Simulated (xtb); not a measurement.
AsF3, charge +2, triplet, geometry from GFN2-xTB of the parent state (a state made from the parent by changing its charge; the spin is typed, not shown lowest); GFN0-xTB (xtb).

Input for xtb:
```
$ xtb mol.xyz --gfn 0 --chrg 2 --uhf 2 --json

# file mol.xyz
4

F     -1.75854617    -0.86921053     0.20925575
As     0.07555063    -0.21534643     0.07876260
F      1.94209977     0.34601691    -0.01789853
F     -0.46057259     1.31279719    -0.48015343
```

Problem. Predict the main parts of the log of this xtb run.

Solution. 
```
   ID    Z sym.   atoms
    1    9 F      1, 3, 4
    2   33 As     2

           -------------------------------------------------
          |                Calculation Setup                |
           -------------------------------------------------

           -------------------------------------------------
          |                 G F N 0 - x T B                 |
           -------------------------------------------------

          ...................................................
          :                      SETUP                      :
          :.................................................:
          :  # basis functions                  22          :
          :  # atomic orbitals                  21          :
          :  # shells                            9          :
          :  # electrons                        24          :
          :  electronic temp.          300.0000000     K    :
          :  accuracy                    1.0000000          :
          :  -> integral cutoff          0.2500000E+02      :
          :  -> integral neglect         0.1000000E-07      :
          ...................................................

         :::::::::::::::::::::::::::::::::::::::::::::::::::::
         ::                     SUMMARY                     ::
         :::::::::::::::::::::::::::::::::::::::::::::::::::::
         :: total energy              -9.804783020079 Eh    ::
         :: gradient norm              0.008247139164 Eh/a0 ::
         :: HOMO-LUMO gap              1.512255983959 eV    ::
         ::.................................................::
         :: H0 energy                -13.450797346603 Eh    ::
         :: repulsion energy           0.007491661203 Eh    ::
         :: electrostat energy         3.638991398038 Eh    ::
         :: -> Gsolv                   0.000000000000 Eh    ::
         ::    -> Gsasa                0.000000000000 Eh    ::
         ::    -> Gshift               0.000000000000 Eh    ::
         :: dispersion energy         -0.000468732717 Eh    ::
         :: short-range corr.          0.000000000000 Eh    ::
         :: add. restraining           0.000000000000 Eh    ::
         :: total charge               2.000000000000 e     ::
         :::::::::::::::::::::::::::::::::::::::::::::::::::::

           -------------------------------------------------
          |                Property Printout                |
           -------------------------------------------------

    * Orbital Energies and Occupations

         #    Occupation            Energy/Eh            Energy/eV
      -------------------------------------------------------------
         1        2.0000           -0.8431593             -22.9435
         2        2.0000           -0.8355990             -22.7378
         3        2.0000           -0.8137874             -22.1443
         4        2.0000           -0.5932971             -16.1444
         5        2.0000           -0.4704842             -12.8025
         6        2.0000           -0.4663156             -12.6891
         7        2.0000           -0.4658916             -12.6776
         8        1.9992           -0.4531146             -12.3299
         9        1.9911           -0.4508701             -12.2688
        10        1.8941           -0.4484238             -12.2022
        11        1.7124           -0.4472586             -12.1705
        12        1.4033           -0.4460251             -12.1370
        13        1.0000           -0.4274412             -11.6313 (HOMO)
        14                         -0.3718668             -10.1190 (LUMO)
        15                         -0.2369779              -6.4485
        16                         -0.1507247              -4.1014
        17                          0.0327066               0.8900
        18                          0.0405133               1.1024
        19                          0.0951699               2.5897
        20                          0.3879256              10.5560
        21                          1.1685132              31.7969
      -------------------------------------------------------------
                  HL-Gap            0.0555744 Eh            1.5123 eV
             Fermi-level            0.0000000 Eh            0.0000 eV

     #   Z          covCN         q      C6AA      α(0)
     1   9 F        0.720     0.386     6.689     2.980
     2  33 As       2.178     0.902   225.351    27.863
     3   9 F        0.720     0.386     6.689     2.980
     4   9 F        0.738     0.326     7.049     3.059

 Mol. C6AA /au·bohr⁶  :        499.486529
 Mol. C8AA /au·bohr⁸  :      26133.230488
 Mol. α(0) /au        :         36.881405

Wiberg/Mayer (AO) data.
largest (>0.10) Wiberg bond orders for each atom

 ---------------------------------------------------------------------------
     #   Z sym  total        # sym  WBO       # sym  WBO       # sym  WBO
 ---------------------------------------------------------------------------
     1   9 F    1.362 --     2 As   0.938     3 F    0.279     4 F    0.145
     2  33 As   3.392 --     4 F    1.516     1 F    0.938     3 F    0.938
     3   9 F    1.362 --     2 As   0.938     1 F    0.279     4 F    0.145
     4   9 F    1.805 --     2 As   1.516     1 F    0.145     3 F    0.145
 ---------------------------------------------------------------------------

Topologies differ in total number of bonds
Writing topology from bond orders to xtbtopo.mol

 dipole moment from electron density (au)
     X       Y       Z
  -0.1665   0.4745  -0.1735  total (Debye):    1.352

           -------------------------------------------------
          | TOTAL ENERGY               -9.804783020079 Eh   |
          | GRADIENT NORM               0.008247139164 Eh/α |
          | HOMO-LUMO GAP               1.512255983959 eV   |
           -------------------------------------------------

normal termination of xtb
```
